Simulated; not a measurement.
Isomers of C10H18, relaxed with PBE0-D4/def2-TZVP; electronic energies, one conformer each and not always the lowest. Functionals use def2-TZVPP; CBS adds triple-zeta CCSD(T) − MP2 to the MP2 limit of def2-TZVPP and def2-QZVPP.

(1) Order them by energy at frozen-core CCSD(T)/CBS, lowest first. (Estimate.)
A. `C1CC[C@H]2CCCC[C@@H]2C1`
B. `CC1=CCC(C(C)C)CC1`
C. `C1CC[C@H]2CCCC[C@H]2C1`
D. `C1CCC2(CC1)CCCC2`

(2) How do PBE-D4, B3LYP, B2PLYP, B3LYP-D4 place them (kJ/mol, against `C1CC[C@H]2CCCC[C@@H]2C1`)? (An estimate is asked.)

## Answers

(1) A (0.0 kJ/mol), D (29.2 kJ/mol), C (35.0 kJ/mol), B (78.2 kJ/mol).

(2) Computed: 
```json
{"isomer": "`C1CCC2(CC1)CCCC2`", "PBE-D4": "28.9", "B3LYP": "33.7", "B2PLYP": "31.2", "B3LYP-D4": "30.4"}
{"isomer": "`CC1=CCC(C(C)C)CC1`", "PBE-D4": "73.3", "B3LYP": "57.7", "B2PLYP": "67.5", "B3LYP-D4": "63.9"}
{"isomer": "`C1CC[C@H]2CCCC[C@H]2C1`", "PBE-D4": "34.4", "B3LYP": "37.9", "B2PLYP": "37.0", "B3LYP-D4": "35.1"}
```

B3LYP here is the variant with VWN-RPA as its local correlation; programs differ in this.

Wall times of runs on species here (28 atoms): B3LYP-D4/def2-TZVPP single point (4 runs), 3.6 to 18 s each; CCSD(T)/def2-TZVPP single point (4 runs), 2.2 to 2.8 min each. They ran on one NVIDIA H100 GPU, with 4 threads of AMD EPYC 7R13. The hosts and some GPUs were shared, so the times are rough. The program was a development build.
